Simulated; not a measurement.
Total energies of SiMe(NMe2)3 (C₇H₂₁N₃Si) from the program at PBE-D4/def2-SVP, gas phase (1 Eh = 27.2114 eV = 2625.5 kJ/mol). The reference geometry is relaxed at r2SCAN-D4/def2-SVP.

```json
{"state": "charge 0 singlet", "geometry": "reference", "energy (Eh)": "-732.05492"}
{"state": "charge 1 doublet", "geometry": "reference", "energy (Eh)": "-731.80394"}
{"state": "charge 1 doublet", "geometry": "relaxed at r2SCAN-D4/def2-SVP", "energy (Eh)": "-731.81350"}
{"state": "free Si atom (triplet)", "geometry": "–", "energy (Eh)": "-289.12416"}
{"state": "free C atom (triplet)", "geometry": "–", "energy (Eh)": "-37.75124"}
{"state": "free H atom (doublet)", "geometry": "–", "energy (Eh)": "-0.49863"}
{"state": "free N atom (quartet)", "geometry": "–", "energy (Eh)": "-54.46658"}
```

**Question.** Work out the vertical ionisation energy to the doublet.

**Answer.** E(charge 1 doublet) − E(charge 0 singlet) = -731.80394 − (-732.05492) = 0.25098 Eh = 6.83 eV. For comparison, −ε of the highest occupied level is 4.44 eV at this level, 2.39 eV less.

**Question.** How much does the charge 1 doublet relax, and what is the adiabatic ionisation energy?

**Answer.** Relaxation: -731.80394 − (-731.81350) = 0.00956 Eh = 0.26 eV. Adiabatic ionisation energy: 0.24142 Eh = 6.57 eV, without zero-point energy. 

**Question.** What is the binding energy per atom against free atoms?

**Answer.** Atoms: 1 × (-289.12416) + 7 × (-37.75124) + 21 × (-0.49863) + 3 × (-54.46658) = -727.25381 Eh. Binding: -727.25381 − (-732.05492) = 4.80111 Eh = 130.64 eV, or 4.08 eV for each of 32 atoms (no zero-point energy, no counterpoise term).

Time and hardware: 3 timed runs behind this (PBE-D4/def2-SVP single point; inputs of 32 atoms) took 5.5 to 11 s of wall time each, on 4 threads of Arm Neoverse V2. Launch command: `dft run in.yaml --threads 4 --pin off --events-out ev --progress --plain --max-ram 6963MiB`. The hosts were shared, so the times are rough. The program was a development build.
